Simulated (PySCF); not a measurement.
Molecule: `InChI=1S/C3H11GeNSi/c4-5-6-3-1-2-3/h3,5H,1-2,6H2,4H3`.

Geometry (Å), atoms numbered from 1 in this order:
```xyz
17

Ge    1.6731    0.7049    0.4900
N     0.8550   -0.8015    1.1588
Si   -0.6515   -1.4842    0.6260
C    -1.7686   -0.1025    0.0733
C    -2.8217   -0.3549   -0.9788
C    -1.6211    0.4565   -1.3271
H     0.7589    1.9260    0.6942
H     2.9824    0.8781    1.2824
H     1.9955    0.5695   -1.0152
H     1.4676   -1.3931    1.7117
H    -1.2359   -2.2813    1.7512
H    -0.5216   -2.4061   -0.5567
H    -2.0368    0.6314    0.8421
H    -3.7802    0.1591   -0.8687
H    -2.9032   -1.3620   -1.4003
H    -0.8716    0.0111   -1.9899
H    -1.7407    1.5357   -1.4558
```

Geometry PBE0-D3(BJ)/def2-SVP throughout; GIAO in PySCF, gas phase, one conformer, non-relativistic; equivalent atoms averaged; basis pcSseg-1.

Q: How do the absolute shieldings σ depend on the functional? (a selection of nuclei; ppm; last column core-seconds on shared hosts with different chips, so compare them loosely; the GGAs took longer than the global hybrids here, which isn't the general rule, and the cause wasn't traced)

A: 
```tsv
functional	kind	Ge1	N2	Si3	C5/C6	H7/H8/H9	H14/H17	H15/H16	H13	H10	core-s
HF	Hartree–Fock	1633.8	283.3	412.2	191.4	27.35	31.05	31.46	32.27	32.49	15
LDA	LDA	1387.4	263.0	329.6	176.6	25.57	30.04	30.42	30.79	31.33	31
PBE	GGA	1416.9	259.9	350.3	175.4	26.24	30.46	30.81	31.29	31.79	38
BLYP	GGA	1399.8	253.8	343.0	170.9	26.46	30.64	31.00	31.51	31.93	38
BP86	GGA	1410.4	259.1	350.1	175.1	26.27	30.53	30.87	31.38	31.82	38
OPBE	GGA	1434.0	263.4	375.7	179.6	26.43	30.49	30.82	31.31	31.80	39
KT2	GGA	1475.3	263.1	375.4	179.6	26.25	30.46	30.83	31.32	31.79	34
KT3	GGA	1470.6	260.1	383.3	177.9	26.65	30.61	30.97	31.49	31.93	34
B97-D	GGA	1416.4	257.4	365.8	174.7	26.50	30.70	31.04	31.59	31.96	34
B3LYP	global hybrid	1447.9	261.9	356.3	175.8	26.62	30.68	31.04	31.62	32.03	27
PBE0	global hybrid	1476.2	268.8	367.0	180.9	26.49	30.55	30.92	31.48	31.94	28
mPW1PW91	global hybrid	1469.3	267.6	366.3	179.9	26.56	30.61	30.97	31.54	31.98	26
WP04	global hybrid	1427.9	249.9	363.2	167.0	27.39	30.91	31.19	31.80	32.05	23
B97-2	global hybrid	1468.5	266.2	374.0	179.9	26.64	30.67	31.03	31.61	32.04	25
BHandHLYP	global hybrid	1519.7	271.3	376.3	182.1	26.87	30.77	31.15	31.80	32.17	22
CAM-B3LYP	range-separated hybrid	1467.2	269.1	360.3	179.7	26.61	30.62	30.99	31.57	32.06	32
wB97X-D	range-separated hybrid	1477.0	269.7	368.2	181.0	26.67	30.67	31.03	31.65	32.10	31
LC-wPBE	range-separated hybrid	1482.1	278.0	372.4	185.2	26.70	30.59	30.94	31.55	32.15	38
```

Q: Which nucleus among those listed moves most, in ppm?

A: Ge1 (germanium bonded to N, 3 H): from 1387.4 ppm with LDA to 1633.8 ppm with HF. The smallest spread is 1.01 ppm, at H14/H17. Proton shifts span only some 12 ppm, so a few tenths of a ppm matter as much there as several ppm in carbon.

Relativistic effects, spin–orbit coupling among them, are left out; they matter for Ge and for the light atoms bonded to it.
